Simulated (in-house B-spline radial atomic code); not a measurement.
Ionisation energies along the 70-electron series, configuration 1s2 2s2 2p6 3s2 3p6 3d10 4s2 4p6 4d10 4f14 5s2 5p6 5d3/2(2), as differences of self-consistent energies. Dirac energy differences include first-order Breit, QED and recoil terms. NIST's values go from ground level to ground level; the uncertainty of those that are theory runs from under 0.1 % in few-electron ions to several per cent in heavy many-electron ones. Computed with a radial B-spline atomic code at the basis-set limit: Dirac-Hartree-Fock, jj configuration that fills j = l - 1/2 first, finite nuclei.

A number in brackets counts the electrons of a j subshell.

```
  ion  configuration after  ionisation energy (eV)  IE/(q+1)² (eV)  -ε less Coulomb ΔSCF (eV)  Breit and QED recoil part (eV)  tabulated value (eV)    tabulated kind  computed minus tabulated (eV)
Bi13+   [Xe] 4f14 5d3/2(1)                   251.3           1.282                    0.55988                       -0.096737                   252  tabulated theory                           -0.7
Po14+   [Xe] 4f14 5d3/2(1)                   280.2          1.2452                    0.56558                        -0.11448                   281  tabulated theory                           -0.8
At15+   [Xe] 4f14 5d3/2(1)                   310.3          1.2122                    0.57123                        -0.13369                   311  tabulated theory                           -0.7
Rn16+   [Xe] 4f14 5d3/2(1)                   341.7          1.1824                    0.57681                         -0.1544                   342  tabulated theory                           -0.3
Fr17+   [Xe] 4f14 5d3/2(1)                   374.3          1.1553                    0.58234                        -0.17666                   375  tabulated theory                           -0.7
Ra18+   [Xe] 4f14 5d3/2(1)                       ?               ?                          ?                               ?                     ?  tabulated theory                              ?
Ac19+   [Xe] 4f14 5d3/2(1)                       ?               ?                          ?                               ?                     ?  tabulated theory                              ?
Th20+   [Xe] 4f14 5d3/2(1)                   479.4          1.0871                     0.5986                        -0.25311                   480  tabulated theory                           -0.6
```

(1) Fill in the row of Ra18+.

(2) Fill in the row of Ac19+.

## Answers

(1) ionisation energy (eV): 408.1; IE/(q+1)² (eV): 1.1306; -ε less Coulomb ΔSCF (eV): 0.58781; Breit and QED recoil part (eV): -0.20051; tabulated value (eV): 409; computed minus tabulated (eV): -0.9.

(2) ionisation energy (eV): 443.2; IE/(q+1)² (eV): 1.1079; -ε less Coulomb ΔSCF (eV): 0.59323; Breit and QED recoil part (eV): -0.22597; tabulated value (eV): 444; computed minus tabulated (eV): -0.8.

Timing: 16 timed runs behind this took 0.75 to 1.4 s of wall time each (median 1.1 s), on one thread (processor not recorded).
